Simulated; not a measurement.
Values are calculated unless marked as measured or tabulated.
Fr63+, 24 electrons, occupied as [Ar] 3d6. Level of theory: scalar-relativistic Kohn-Sham, SCAN, spin-polarised, spherical densities, finite nucleus; open shells are filled with parallel spins first (spin-orbit coupling, left out, can overturn this in heavy ions); meta-GGA in the generalised Kohn-Sham scheme; Fermi nuclear charge, rms radius 5.6951 fm (a radial shooting solver on a logarithmic mesh with Libxc functionals). Some entries of the table are withheld. Estimate them.

orbital,occ.,eigenvalue (eV),<1/r> (bohr^-1)
1s up,1,-105848.5,111.4
1s down,1,-105847.6,111.4
2s up,1,-22920.60,26.34
2s down,1,-22894.52,26.37
2p up,3,-20057.32,22.60
2p down,3,-20034.66,22.62
3s up,1,-8551.180,10.15
3s down,1,-8515.935,10.12
3p up,3,-7724.873,(1)
3p down,3,-7690.105,(2)
3d up,5,(3),8.483
3d down,1,(4),8.466

Answer. 
(1) 3p up <1/r> (bohr^-1): 9.092
(2) 3p down <1/r> (bohr^-1): 9.062
(3) 3d up eigenvalue (eV): -7026.537
(4) 3d down eigenvalue (eV): -6983.476

Timing: the run behind this needed 0.13 s (wall time) on one thread (processor not recorded).
